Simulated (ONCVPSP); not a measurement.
## An odd input for ONCVPSP 4.0.1 (Nd (Z = 60))

Command:

```bash
oncvpsp.x < Nd.dat > Nd.out
```

Input:

```
# ATOM AND REFERENCE CONFIGURATION
# atsym  z   nc   nv     iexc    psfile
  Nd 60.00    9    5        4      upf
#
#   n    l    f
    1    0    2.00
    2    0    2.00
    2    1    6.00
    3    0    2.00
    3    1    6.00
    3    2   10.00
    4    0    2.00
    4    1    6.00
    4    2   10.00
    4    3    4.00
    5    0    2.00
    5    1    6.00
    6    0    1.00
    6    1    1.00
#
# PSEUDOPOTENTIAL AND OPTIMIZATION
# lmax
    3
#
#   l,   rc,      ep,       ncon, nbas, qcut
    0    2.85    0.00    4    7    3.50
    1    2.80    0.00    4   11    5.50
    2    2.35    0.13    4    7    3.40
    3    1.55    0.00    4    9   10.40
#
# LOCAL POTENTIAL
# lloc, lpopt,  rc(5),   dvloc0
    3    5    1.55    0.00
#
# VANDERBILT-KLEINMAN-BYLANDER PROJECTORs
# l, nproj, debl
    0    2    2.60
    1    2    2.60
    2    2    3.10
    3    0    1.60
#
# MODEL CORE CHARGE
# icmod, fcfact, rcfact
    3    3.00    1.50
#
# LOG DERIVATIVE ANALYSIS
# epsh1, epsh2, depsh
   -3.00    5.00    0.02
#
# OUTPUT GRID
# rlmax, drl
    6.00    0.01
#
# TEST CONFIGURATIONS
# ncnf
    4
# nvcnf
#   n    l    f
    5
    4    3    4.00
    5    0    2.00
    5    1    6.00
    6    0    2.00
    6    1    0.00
#
    5
    4    3    4.00
    5    0    2.00
    5    1    6.00
    6    0    1.00
    6    1    0.00
#
    5
    4    3    4.00
    5    0    2.00
    5    1    6.00
    6    0    0.00
    6    1    0.00
#
    5
    4    3    4.00
    5    0    1.00
    5    1    6.00
    6    0    2.00
    6    1    0.00
#
```

This is an input that runs to its end, with one change: nbas of l = 1 set to 11. The unchanged file is no sound one. Note: ghosts flagged at negative energy: s at -172.8 eV, p at -29.9 eV; GHOST(+) flagged for d at 168.0 eV. A true bound ghost makes a file unfit for plane-wave use.

Task: How does the run end?

Result: The program refuses the input: "test_data: must have ncon+3 <= nbas <= ncon+5, l= 1".

```
ONCVPSP  (Optimized Norm-Conservinng Vanderbilt PSeudopotential)
scalar-relativistic version 4.0.1

test_data: must have ncon+3 <= nbas <= ncon+5, l=   1
 for nproj=2
ERROR: test_data found   1 ERROR; stopping
```
